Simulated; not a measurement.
Input file:

```yaml
accuracy: low
crystal:
  lattice:
    - [10.16, 0.0, 0.0]
    - [0.0, 10.16, 0.0]
    - [0.0, 0.0, 10.16]
  atoms:
    - { symbol: Th, position: [0.5, 0.0, 0.0] }
    - { symbol: Th, position: [0.75, 0.25, 0.0] }
    - { symbol: Th, position: [0.75, 0.0, 0.25] }
    - { symbol: Th, position: [0.0, 0.0, 0.0] }
    - { symbol: Th, position: [0.25, 0.25, 0.0] }
    - { symbol: Th, position: [0.5, 0.5, 0.0] }
    - { symbol: Th, position: [0.75, 0.75, 0.0] }
    - { symbol: Th, position: [0.25, 0.0, 0.25] }
    - { symbol: Th, position: [0.5, 0.25, 0.25] }
    - { symbol: Th, position: [0.75, 0.5, 0.25] }
    - { symbol: Th, position: [0.5, 0.0, 0.5] }
    - { symbol: Th, position: [0.75, 0.25, 0.5] }
    - { symbol: Th, position: [0.75, 0.0, 0.75] }
    - { symbol: Th, position: [0.0, 0.5, 0.0] }
    - { symbol: Th, position: [0.25, 0.75, 0.0] }
    - { symbol: Th, position: [0.0, 0.25, 0.25] }
    - { symbol: Th, position: [0.25, 0.5, 0.25] }
    - { symbol: Th, position: [0.5, 0.75, 0.25] }
    - { symbol: Th, position: [0.0, 0.0, 0.5] }
    - { symbol: Th, position: [0.25, 0.25, 0.5] }
    - { symbol: Th, position: [0.5, 0.5, 0.5] }
    - { symbol: Th, position: [0.75, 0.75, 0.5] }
    - { symbol: Th, position: [0.25, 0.0, 0.75] }
    - { symbol: Th, position: [0.5, 0.25, 0.75] }
    - { symbol: Th, position: [0.75, 0.5, 0.75] }
    - { symbol: Th, position: [0.0, 0.75, 0.25] }
    - { symbol: Th, position: [0.0, 0.5, 0.5] }
    - { symbol: Th, position: [0.25, 0.75, 0.5] }
    - { symbol: Th, position: [0.0, 0.25, 0.75] }
    - { symbol: Th, position: [0.25, 0.5, 0.75] }
    - { symbol: Th, position: [0.5, 0.75, 0.75] }
    - { symbol: Th, position: [0.0, 0.75, 0.75] }
    - { symbol: H, position: [0.2508344, -0.0048696, 0.5012041] }
basis:
  ecutwfc: 420.0
kpoints:
  mp_grid: { grid: [1, 1, 1] }
hamiltonian:
  xc: pbesol
scf:
  occupations: { method: fermi_dirac, width: 0.1 }
  lower_state_search: "off"
relax:
  f_tol: 0.08
  max_steps: 25
  adjacent_minimum: "off"
```

Launched with:

```bash
$ dft run input.yaml --threads 4 --pin off --max-ram 10240MiB --backend cpu --events-out ev --progress --plain --runs-dir out
```

Hardware: 4 threads of INTEL(R) XEON(R) PLATINUM 8581C CPU @ 2.10GHz (Emerald Rapids) (shared host).

Roughly how long does this run take, and how much memory?

87 s, with a peak of 1.3 GiB, for 25 ionic steps.
